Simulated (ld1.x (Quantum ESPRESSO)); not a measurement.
**Configuration tests for Np (TM)**

* Element: Np
* Generator: ld1.x (Quantum ESPRESSO) 7.5
* Type: norm-conserving Troullier–Martins (Kleinman–Bylander form)
* Functional: PBEsol
* Relativity: fully relativistic
* Frozen core: [Xe] 4f14 5d10
* Valence charge: 15
* Reference configuration: 5f4 6s2 6p6 6d1 7s0 7p0 (charge +2)
* Partial waves: 6p (bound): rc 2.30 bohr; 6d (bound): rc 3.85 bohr; 5f (bound): rc 1.40 bohr; 6s (bound): rc 2.15 bohr
* Local potential: the s channel
* Core correction: none

Open shells are filled in proportion to 2j + 1 (rel_dist='average').

Energies are relative to the spin-unpolarised reference configuration 5f4 6s2 6p6 6d1 7s0 7p0; without spin polarisation the order of configurations can differ from experiment.

```csv
valence configuration,charge,ΔE all-electron (eV),error AE − PS (meV)
5f4 6s2 6p6 6d1 7s2 7p0,0,-19.105,+1881
5f4 6s2 6p6 6d0 7s0 7p0,+3,18.291,-3.3
5f5 6s2 6p6 6d0 7s1 7p0,+1,-13.594,+915
5f5 6s2 6p6 6d0 7s2 7p0,0,-19.910,+1388
5f4 6s2 6p6 6d1 7s1.5 7p0,+0.5,-16.315,+1598
5f4 6s2 6p6 6d1 7s0 7p1,+1,-8.176,+50
```

(1) What are ΔE and the potential's error for 5f4 6s2 6p6 6d1 7s1 7p0?

An occupied level of the Bessel-basis test differs from the generator's by 0.99 Ry, so cutoffs and ghosts were not judged.

## Answers

(1) ΔE = -12.240 eV all-electron; the error (AE − PS) is +1212 meV.

These tests converged, but a pseudo level misses the all-electron one widely, so the file describes the atom poorly there or has found another state: 5f4 6s2 6p6 6d1 7s2 7p0: 5f by 1.1 eV. ld1.x printed “convergence not achieved” for 5 of the counted tests; their residual had stalled under 1e-8, short of the target of 1e-14.

Time and hardware: the calculation behind this needed 6.5 s of wall time on one thread (processor not recorded).
